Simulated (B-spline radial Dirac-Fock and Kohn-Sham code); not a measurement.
Relativistic shifts of the levels of No⁺

System: nobelium as No⁺, configuration [Rn] 5f14 7s1.

Both columns are ΔSCF binding energies of the configuration average from an atomic code on a B-spline grid: non-relativistic Hartree-Fock with a point nucleus, and Dirac-Fock with a finite nucleus and the Coulomb interaction alone, averaged over the two j levels with weights 2j+1.

| shell | Hartree-Fock (eV) | Dirac-Fock (eV) | shift (eV) | shift (%) |
| --- | --- | --- | --- | --- |
| 1s | 125133.9 | 150276.9 | +25143.05 | +20.09 |
| 2s | 22309.2 | 29399.7 | +7090.53 | +31.78 |
| 2p | 21631.8 | 24105.7 | +2473.88 | +11.44 |
| 3s | 5870.9 | 7729.8 | +1858.89 | +31.66 |
| 3p | 5533.0 | 6255.0 | +721.93 | +13.05 |
| 3d | 4908.1 | 4880.7 | -27.38 | -0.56 |
| 4s | 1592.2 | 2123.4 | +531.23 | +33.37 |
| 4p | 1429.2 | 1630.7 | +201.57 | +14.10 |
| 4d | 1125.8 | 1117.3 | -8.53 | -0.76 |
| 4f | 700.7 | 645.2 | -55.50 | -7.92 |
| 5s | 366.2 | 507.6 | +141.31 | +38.58 |
| 5p | 297.6 | 345.8 | +48.25 | +16.21 |
| 5d | 175.0 | 168.9 | -6.06 | -3.46 |
| 5f | 27.17 | 16.21 | -10.96 | -40.34 |
| 6p | 34.45 | 39.70 | +5.25 | +15.24 |
| 7s | 9.82 | 11.86 | +2.05 | +20.83 |

Relativity binds 1s, 2s, 2p, 3s, 3p, 4s, 4p, 5s, 5p, 6p, 7s more strongly, among those listed most of all 5s in relative terms, and 3d, 4d, 4f, 5d, 5f more weakly, because the contracted s and p shells screen the nucleus better.

Values without a named source are computed, but for edge energies of neutral atoms, which are taken from tables.
